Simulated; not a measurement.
Reactions of Ge3H14Si3, SMILES `[SiH3][GeH2][GeH2][SiH2][SiH2][GeH3]`.

Program: an electronic-structure code. Geometries: PBE0-D4/def2-TZVP. ΔE: electronic, gas phase. CCSD(T)/CBS is the MP2 limit (def2-TZVPP, def2-QZVPP) plus CCSD(T) − MP2 in def2-TZVPP, frozen cores. This one scheme is used for every species, atoms too. Functionals use def2-TZVPP. B3LYP here is the variant with VWN-RPA as its local correlation; programs differ in this. No spin–orbit coupling; open shells (•) take unrestricted orbitals. Spin–orbit coupling would lower the free atoms: a little for Si; clearly for Ge. Bonds to Ge are less sure, by a few kJ/mol each and by 10 to 20 or more in all where they break to atoms, as the def2 sets lack core-valence functions. Scalar relativity is left out up to krypton. Each species was taken in one conformer, which may not be the lowest.

```
                                                                                                         reaction  CCSD(T)/CBS(def2) (kJ/mol)
                `[SiH3][GeH2][GeH2][SiH2][SiH2][GeH3]` + GeH₄ → `[SiH3][GeH2][GeH2][GeH3]` + `[SiH3][SiH2][GeH3]`                          -1
                `[SiH3][GeH2][GeH2][SiH2][SiH2][GeH3]` + SiH₄ → `[SiH3][GeH2][SiH2][SiH2][GeH3]` + `[SiH3][GeH3]`                           ?
                             `[SiH3][GeH2][GeH2][SiH2][SiH2][GeH3]` → `[GeH2]` + `[SiH3][GeH2][SiH2][SiH2][GeH3]`                         212
                             `[SiH3][GeH2][GeH2][SiH2][SiH2][GeH3]` → `[SiH3][GeH2][GeH2][SiH2][GeH3]` + `[SiH2]`                         248
`[SiH3][GeH2][GeH2][SiH2][SiH2][GeH3]` + `[SiH3][GeH3]` → `[SiH3][GeH2][GeH2][SiH2][GeH3]` + `[SiH3][SiH2][GeH3]`                           4
                                                   `[SiH3][GeH2][GeH2][SiH2][SiH2][GeH3]` → 3 Ge• + 14 H• + 3 Si•                        5561
                `[SiH3][GeH2][GeH2][SiH2][SiH2][GeH3]` + GeH₄ → `[SiH3][GeH2][GeH2][SiH2][GeH3]` + `[SiH3][GeH3]`                           ?
  `[SiH3][GeH2][GeH2][SiH2][SiH2][GeH3]` + `Cl[CH2][GeH3]` → `ClC[SiH2][GeH3]` + `[SiH3][GeH2][GeH2][SiH2][GeH3]`                         -16
```

Q: Fill in the missing values. (An estimate is asked.)

A: The calculation gave: `[SiH3][GeH2][GeH2][SiH2][SiH2][GeH3]` + SiH₄ → `[SiH3][GeH2][SiH2][SiH2][GeH3]` + `[SiH3][GeH3]`: +25.2 kJ/mol; `[SiH3][GeH2][GeH2][SiH2][SiH2][GeH3]` + GeH₄ → `[SiH3][GeH2][GeH2][SiH2][GeH3]` + `[SiH3][GeH3]`: -5.6 kJ/mol.

Largest T1 diagnostic: 0.014, for `[SiH2]`.

Wall-clock times of runs on species here (3 to 20 atoms): PBE0-D4/def2-TZVPP single point (12 runs), 0.25 to 8 s each on 2 to 6 threads, plus one NVIDIA H100 GPU for 4 of the runs; CCSD(T)/def2-TZVPP single point (12 runs), 0.35 s to 3.8 min each on 2 to 6 threads, plus one NVIDIA H100 GPU for 4 of the runs; PBE0-D4/def2-TZVP relaxation (12 runs), 1.3 to 91 s each on 2 to 6 threads, plus one NVIDIA H100 GPU for 4 of the runs; PBE0-D4/def2-TZVP vibrational analysis (8 runs), 0.9 s to 2.6 min each on 2 to 4 threads, plus one NVIDIA H100 GPU for one of the runs. They ran on Arm Neoverse V1 or Arm Neoverse V2 (where recorded). Some hosts and some GPUs were shared, and the program was a development build.
